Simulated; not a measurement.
C₃H₅In, 9 atoms. Charge 0, multiplicity 1. Correlated methods include outer-core shells of In, which these sets cover unevenly. In: def2 effective core potential. The bonds changed during the relaxation, so this is another structure than the one it started from. All runs use 2 threads of an Arm Neoverse V2 on a shared host. Correlated methods freeze the cores.

Problem. Give the basis size and wall time and peak host memory of each of these runs. RKS B3LYP-D4/def2-TZVPP energy and forces; RKS B2PLYP (frozen core)/def2-TZVPP energy; direct RPA on PBE orbitals/def2-TZVPP energy; RHF-MP2/def2-QZVPP energy; RHF-CCSD(T)/def2-SVP energy; RKS SPW92 (LDA)/def2-TZVPP energy; RKS BHLYP-D4/def2-TZVPP energy; RKS ωB97M-V/def2-QZVPP energy; RKS PBE0-D4/def2-QZVPP energy; RKS ωB97M-V/def2-SVP energy; RKS PBE0-D4/def2-TZVP frequencies; RHF-CCSD(T)/def2-TZVPP energy. (Best estimate.)

Solution. The program gave: Other jobs shared the machine, so times are rough.

| level | job | functions | wall time | peak host memory (GiB) |
| --- | --- | --- | --- | --- |
| RKS SPW92 (LDA)/def2-TZVPP | energy | 213 | 1.4 s | 0.23 |
| RKS BHLYP-D4/def2-TZVPP | energy | 213 | 3.3 s | 0.46 |
| RKS B3LYP-D4/def2-TZVPP | energy and forces | 213 | 4.9 s | 0.51 |
| RKS ωB97M-V/def2-SVP | energy | 93 | 5 s | 0.41 |
| RHF-CCSD(T)/def2-SVP | energy | 93 | 5.5 s | 0.41 |
| RKS B2PLYP (frozen core)/def2-TZVPP | energy | 213 | 6.5 s | 0.51 |
| direct RPA on PBE orbitals/def2-TZVPP | energy | 213 | 7.5 s | 0.52 |
| RKS PBE0-D4/def2-QZVPP | energy | 403 | 8 s | 1 |
| RKS ωB97M-V/def2-QZVPP | energy | 403 | 21 s | 1.3 |
| RHF-MP2/def2-QZVPP | energy | 403 | 22 s | 2 |
| RHF-CCSD(T)/def2-TZVPP | energy | 213 | 2 min | 3.4 |
| RKS PBE0-D4/def2-TZVP | frequencies | 173 | 2.4 min | 0.41 |

B3LYP here is the variant with VWN-RPA as its local correlation; programs differ in this.
